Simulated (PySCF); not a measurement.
## SMILES C1C(C#C)=CC(=O)CC1, C8H8O

Molfile (atoms numbered from 1):
```
C8H8O
     RDKit          3D

 17 17  0  0  0  0  0  0  0  0999 V2000
    3.5423   -0.0437   -0.2769 C   0  0  0  0  0  0  0  0  0  0  0  0
    2.3460    0.0532   -0.2114 C   0  0  0  0  0  0  0  0  0  0  0  0
    0.9395    0.1345   -0.1316 C   0  0  0  0  0  0  0  0  0  0  0  0
    0.3053    1.3118   -0.2783 C   0  0  0  0  0  0  0  0  0  0  0  0
   -1.1504    1.4431   -0.2565 C   0  0  0  0  0  0  0  0  0  0  0  0
   -1.7068    2.5154   -0.3677 O   0  0  0  0  0  0  0  0  0  0  0  0
   -1.9177    0.1417   -0.1312 C   0  0  0  0  0  0  0  0  0  0  0  0
   -1.1665   -0.8715    0.7238 C   0  0  0  0  0  0  0  0  0  0  0  0
    0.2028   -1.1496    0.1135 C   0  0  0  0  0  0  0  0  0  0  0  0
    4.5879   -0.1131   -0.3354 H   0  0  0  0  0  0  0  0  0  0  0  0
    0.8641    2.2237   -0.4353 H   0  0  0  0  0  0  0  0  0  0  0  0
   -2.9089    0.3520    0.2727 H   0  0  0  0  0  0  0  0  0  0  0  0
   -2.0490   -0.2520   -1.1445 H   0  0  0  0  0  0  0  0  0  0  0  0
   -1.7388   -1.7980    0.7993 H   0  0  0  0  0  0  0  0  0  0  0  0
   -1.0394   -0.4703    1.7324 H   0  0  0  0  0  0  0  0  0  0  0  0
    0.0863   -1.6677   -0.8451 H   0  0  0  0  0  0  0  0  0  0  0  0
    0.7963   -1.7976    0.7624 H   0  0  0  0  0  0  0  0  0  0  0  0
  1  2  3  0
  2  3  1  0
  3  4  2  0
  4  5  1  0
  5  6  2  0
  5  7  1  0
  7  8  1  0
  8  9  1  0
  9  3  1  0
  1 10  1  0
  4 11  1  0
  7 12  1  0
  7 13  1  0
  8 14  1  0
  8 15  1  0
  9 16  1  0
  9 17  1  0
M  END
```

Theory: GIAO CAM-B3LYP/pcSseg-1 magnetisability, rotational g tensor and spin-rotation constants, non-relativistic, gas phase in PySCF 2.14.0. Geometry: GFN2-xTB.

Give the nuclear spin-rotation constants along the inertial axes (H = +C I·J) beside the isotropic shieldings.

Rotational constants 3.1381, 1.1934, 0.8914 GHz. A star marks the isotopologue with that one atom substituted, in its own axes.
| atom | isotope | Caa (kHz) | Cbb (kHz) | Ccc (kHz) | mean (kHz) | σ (ppm) |
| --- | --- | --- | --- | --- | --- | --- |
| H10 | 1H | 0.118 | -0.132 | -0.105 | -0.040 | 28.4 |
| H11 | 1H | -0.264 | 0.110 | -0.107 | -0.087 | 25.3 |
| H12 | 1H | 0.080 | -0.122 | -0.093 | -0.045 | 29.3 |
| H13 | 1H | -0.375 | -0.126 | 0.032 | -0.157 | 29.6 |
| H14 | 1H | -0.335 | 0.029 | -0.096 | -0.134 | 29.8 |
| H15 | 1H | -0.373 | -0.122 | 0.026 | -0.156 | 29.9 |
| H16 | 1H | -0.342 | -0.117 | 0.018 | -0.147 | 29.3 |
| H17 | 1H | -0.154 | -0.060 | -0.078 | -0.097 | 29.4 |
| C1 | 13C* | 0.523 | 0.372 | 0.283 | 0.393 | 85.2 |
| C2 | 13C* | -0.035 | 0.430 | 0.353 | 0.249 | 97.9 |
| C3 | 13C* | 1.617 | 0.470 | 0.124 | 0.737 | 32.6 |
| C4 | 13C* | 1.328 | 0.499 | 0.157 | 0.661 | 39.6 |
| C5 | 13C* | 1.732 | 0.613 | 0.198 | 0.848 | -21.1 |
| O6 | 17O* | -2.931 | -1.001 | -0.054 | -1.329 | -353.3 |
| C7 | 13C* | 0.606 | 0.202 | 0.164 | 0.324 | 142.2 |
| C8 | 13C* | 0.478 | 0.190 | 0.145 | 0.271 | 157.4 |
| C9 | 13C* | 0.560 | 0.210 | 0.138 | 0.302 | 150.1 |

For the geometry as given, no vibrational averaging.

The PySCF run behind this (17 atoms in its input) needed 61 s of wall time on one thread of Arm Neoverse V1, with a peak memory of 1 GiB. The host was shared with other jobs.
